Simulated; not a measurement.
Geometry optimisation, DFT PBEsol, scalar-relativistic, plane waves, PAW.

Input file:

```yaml
accuracy: low
crystal:
  lattice:
    - [7.509474, 0.0, 0.0]
    - [3.754737, 6.503395, 0.0]
    - [0.0, 0.0, 20.13146]
  atoms:
    - { symbol: Ac, position: [0.1666667, 0.1666667, 0.0496735] }
    - { symbol: Ac, position: [0.6666667, 0.1666667, 0.0496735] }
    - { symbol: Ac, position: [0.1666667, 0.6666667, 0.0496735] }
    - { symbol: Ac, position: [0.6666667, 0.6666667, 0.0496735] }
    - { symbol: Ac, position: [-0.1666667, 0.3333333, 0.201959] }
    - { symbol: Ac, position: [0.3333333, 0.3333333, 0.201959] }
    - { symbol: Ac, position: [-0.1666667, 0.8333333, 0.201959] }
    - { symbol: Ac, position: [0.3333333, 0.8333333, 0.201959] }
    - { symbol: Ac, position: [0.0, 0.0, 0.3542445] }
    - { symbol: Ac, position: [0.5, 0.0, 0.3542445] }
    - { symbol: Ac, position: [0.0, 0.5, 0.3542445] }
    - { symbol: Ac, position: [0.5, 0.5, 0.3542445] }
    - { symbol: Cl, position: [0.5042344, 0.2459067, 0.5623765] }
    - { symbol: H, position: [0.4897661, 0.0938347, 0.5847296] }
basis:
  ecutwfc: 600.0
kpoints:
  mp_grid: { grid: [2, 2, 1] }
hamiltonian:
  xc: pbesol
scf:
  occupations: { method: fermi_dirac, width: 0.1 }
  lower_state_search: "off"
relax:
  f_tol: 0.08
  max_steps: 25
  adjacent_minimum: "off"
  constraints: [{ sites: [0, 1, 2, 3] }]
output:
  write_density: true
  write_potential: true
  elf: true
  volumetric_format: npy
```

Launched with:

```bash
$ dft run input.yaml --threads 4 --pin off --max-ram 10240MiB --backend cpu --events-out ev --progress --plain --runs-dir out
```

Question: Where does it end, and by what steps?

Answer: The run converged. The force dipped under the threshold on the way, but the program's further checks kept it going. Limits of this set-up: coarse k mesh, slab without dipole correction, no dispersion correction for a molecule that may bind weakly, a typed lattice constant that wasn't relaxed here, low accuracy level. After 22 steps the energy has fallen by 0.257 eV; Cl13 moved furthest, 1.17 Å. Joined: Ac10–Cl13 (4.59 → 3.20 Å).

```
step  energy less start (eV)  largest force component (eV/Å)  accepted
   0                  0.0000                           0.280       yes
   1                 -0.0069                           0.113       yes
   2                 -0.0158                           0.256       yes
   3                 -0.0298                           0.352       yes
   4                 -0.0637                           0.445       yes
   5                 -0.1242                           0.401       yes
   6                 -0.1885                           0.375       yes
   7                 -0.2059                           0.271       yes
   8                 -0.2115                           0.447       yes
   9                 -0.2290                           0.077       yes
  10                 -0.2290                           0.080       yes
  11                 -0.2335                           0.094       yes
  12                 -0.2384                           0.055       yes
  13                 -0.2384                           0.055       yes
  14                 -0.2409                           0.074       yes
  15                 -0.2423                           0.082       yes
  16                 -0.2443                           0.105       yes
  17                 -0.2463                           0.269       yes
  18                 -0.2472                           0.252       yes
  19                 -0.2521                           0.146       yes
  20                 -0.2288                           0.171        no
  21                 -0.2558                           0.059       yes
  22                 -0.2571                           0.032       yes
```

```xyz
14
Lattice="7.5095 0.0000 0.0000 3.7547 6.5034 0.0000 0.0000 0.0000 20.1315" Properties=species:S:1:pos:R:3
Ac 1.877 1.084 1.000
Ac 5.632 1.084 1.000
Ac 3.755 4.336 1.000
Ac 7.509 4.336 1.000
Ac 0.038 2.180 4.001
Ac 3.751 2.138 4.043
Ac 1.860 5.441 4.382
Ac 5.597 5.417 3.994
Ac 0.175 -0.191 7.328
Ac 3.899 0.247 7.549
Ac 1.666 3.206 7.325
Ac 5.661 3.255 6.873
Cl 4.653 0.659 10.633
H 3.731 0.090 11.372
```

Whether the end is a true minimum wasn't checked by a vibrational analysis.

The run took 6.3 min on 4 threads of Intel(R) Xeon(R) Platinum 8488C (Sapphire Rapids), with other jobs on the host, peak memory 6.2 GiB.
